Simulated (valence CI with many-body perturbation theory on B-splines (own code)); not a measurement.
## Mc11+: calculated level list

Computed by valence CI with perturbative core correlation (CI+MBPT): four valence electrons over a frozen Dirac-Fock core [Rn] 5f14, radial functions for each j: 7 s, 7 p, 8 d, 6 f, 4 g, 1 h, with the one-electron correlation potential Σ1, the two-electron term Σ2, the three-electron term Σ3, Breit, model QED; selected CI, second order for the rest, scaled by the run's own slope (own B-spline code, finite nucleus).

No measured spectrum was set against this ion. As an estimate, terms of the open shell hold to 2 to 4 % of their energy, and close levels can change places. Only levels of the ground parity were solved; by the run's estimate the other parity begins above the list, which can be wrong where configurations are misplaced. The start configuration was taken from a lighter ion of the sequence.

Levels 1 to 32 of 32, with energies above the lowest level, (6d3/2^4) J=0. "Leading %" is the weight of the configuration and term that name the level; weights of strongly mixed levels are sums over their largest components and can fall short, so below about 35 % the name and the second component can differ from the true leading terms, or belong to a minority configuration. In the jj column 3d3/2^4 stands for four electrons in 3d with j = 3/2. Lifetimes count E1, E2, E3, M1 and M2 decay at the calculated energies, and are blank where another channel may lead or the interval is too uncertain; long ones can be off by a factor of two.

| No. | Configuration | Term | J | E (cm⁻¹) | Leading % | Lifetime | Second component | Leading jj |
| --- | --- | --- | --- | --- | --- | --- | --- | --- |
| 1 | 6d⁴ | ³P | 0 | 0.0 | 58 |  | 29 % 6d⁴ ⁵D | 6d3/2^4 (97 %) |
| 2 | 6d⁴ | ⁵D | 1 | 43597 | 61 | 459 μs | 38 % 6d⁴ ³P | 6d3/2^3 6d5/2 (98 %) |
| 3 | 6d⁴ | ³F | 4 | 58383 | 29 |  | 24 % 6d⁴ ³H | 6d3/2^3 6d5/2 (97 %) |
| 4 | 6d⁴ | ⁵D | 2 | 58397 | 42 | 13.7 ms | 16 % 6d⁴ ³F | 6d3/2^3 6d5/2 (89 %) |
| 5 | 6d⁴ | ³F | 3 | 62786 | 28 | 487 ms | 23 % 6d⁴ ⁵D | 6d3/2^3 6d5/2 (91 %) |
| 6 | 6d⁴ | ⁵D | 0 | 97950 | 65 | 157 μs | 20 % 6d⁴ ¹S | 6d3/2^2 6d5/2^2 (96 %) |
| 7 | 6d⁴ | ⁵D | 2 | 98795 | 46 | 240 μs | 19 % 6d⁴ ³F | 6d3/2^2 6d5/2^2 (91 %) |
| 8 | 6d⁴ | ³H | 4 | 101660 | 40 | 445 μs | 38 % 6d⁴ ⁵D | 6d3/2^2 6d5/2^2 (96 %) |
| 9 | 6d⁴ | ⁵D | 3 | 102770 | 48 | 434 μs | 35 % 6d⁴ ³G | 6d3/2^2 6d5/2^2 (90 %) |
| 10 | 6d⁴ | ³H | 5 | 108590 | 67 | 813 μs | 32 % 6d⁴ ³G | 6d3/2^2 6d5/2^2 (99 %) |
| 11 | 6d⁴ | ³P | 1 | 110600 | 44 | 399 μs | 37 % 6d⁴ ³D | 6d3/2^2 6d5/2^2 (93 %) |
| 12 | 6d⁴ | ¹I | 6 | 112900 | 50 | 401 ms | 49 % 6d⁴ ³H | 6d3/2^2 6d5/2^2 (98 %) |
| 13 | 6d⁴ | ³F | 3 | 116120 | 44 | 587 μs | 25 % 6d⁴ ³D | 6d3/2^2 6d5/2^2 (95 %) |
| 14 | 6d⁴ | ³D | 2 | 116940 | 31 | 1.32 ms | 30 % 6d⁴ ³P | 6d3/2^2 6d5/2^2 (95 %) |
| 15 | 6d⁴ | ³G | 4 | 117500 | 55 | 1.82 ms | 38 % 6d⁴ ¹G | 6d3/2^2 6d5/2^2 (97 %) |
| 16 | 6d⁴ | ³F | 2 | 130680 | 49 | 268 μs | 28 % 6d⁴ ³P | 6d3/2^2 6d5/2^2 (94 %) |
| 17 | 6d⁴ | ³F | 4 | 135660 | 64 | 851 μs | 23 % 6d⁴ ¹G | 6d3/2^2 6d5/2^2 (91 %) |
| 18 | 6d⁴ | ¹D | 2 | 147130 | 36 | 2.02 ms | 35 % 6d⁴ ³P | 6d3/2^2 6d5/2^2 (88 %) |
| 19 | 6d⁴ | ⁵D | 4 | 157090 | 32 | 181 μs | 25 % 6d⁴ ¹G | 6d3/2 6d5/2^3 (90 %) |
| 20 | 6d⁴ | ³F | 3 | 157290 | 43 | 157 μs | 26 % 6d⁴ ⁵D | 6d3/2 6d5/2^3 (95 %) |
| 21 | 6d⁴ | ³P | 0 | 160300 | 62 | 392 μs | 36 % 6d⁴ ¹S | 6d3/2^2 6d5/2^2 (66 %) |
| 22 | 6d⁴ | ³D | 1 | 162300 | 55 | 125 μs | 26 % 6d⁴ ³P | 6d3/2 6d5/2^3 (94 %) |
| 23 | 6d⁴ | ³G | 5 | 164500 | 67 | 326 μs | 32 % 6d⁴ ³H | 6d3/2 6d5/2^3 (99 %) |
| 24 | 6d⁴ | ³H | 6 | 166400 | 50 | 370 μs | 49 % 6d⁴ ¹I | 6d3/2 6d5/2^3 (98 %) |
| 25 | 6d⁴ | ³F | 2 | 171080 | 49 | 191 μs | 36 % 6d⁴ ³P | 6d3/2 6d5/2^3 (90 %) |
| 26 | 6d⁴ | ¹F | 3 | 174220 | 36 | 263 μs | 35 % 6d⁴ ³D | 6d3/2 6d5/2^3 (96 %) |
| 27 | 6d⁴ | ¹S | 0 | 185220 | 78 | 367 μs | 16 % 6d⁴ ³P | 6d3/2 6d5/2^3 (61 %) |
| 28 | 6d⁴ | ³P | 1 | 187630 | 88 | 200 μs | 7 % 6d⁴ ³D | 6d3/2 6d5/2^3 (95 %) |
| 29 | 6d⁴ | ³F | 3 | 188630 | 66 | 298 μs | 28 % 6d⁴ ¹F | 6d3/2 6d5/2^3 (98 %) |
| 30 | 6d⁴ | ¹G | 4 | 190750 | 66 | 234 μs | 22 % 6d⁴ ³F | 6d3/2 6d5/2^3 (95 %) |
| 31 | 6d⁴ | ¹D | 2 | 193530 | 60 | 256 μs | 27 % 6d⁴ ³P | 6d3/2 6d5/2^3 (81 %) |
| 32 | 6d³7s | ⁵F | 1 | 197130 | 58 | 76.8 μs | 32 % 6d³7s ³D | 6d3/2^3 7s (91 %) |

The ionisation energy to 6d³ ⁴F3/2 of the next ion comes out as 182.95 eV. All 32 levels together are meant to be complete up to 201210 cm⁻¹.

Cost: the run behind this took 2.9 min (wall time) on one thread of Arm Neoverse N1. The host was shared, so the time is rough.
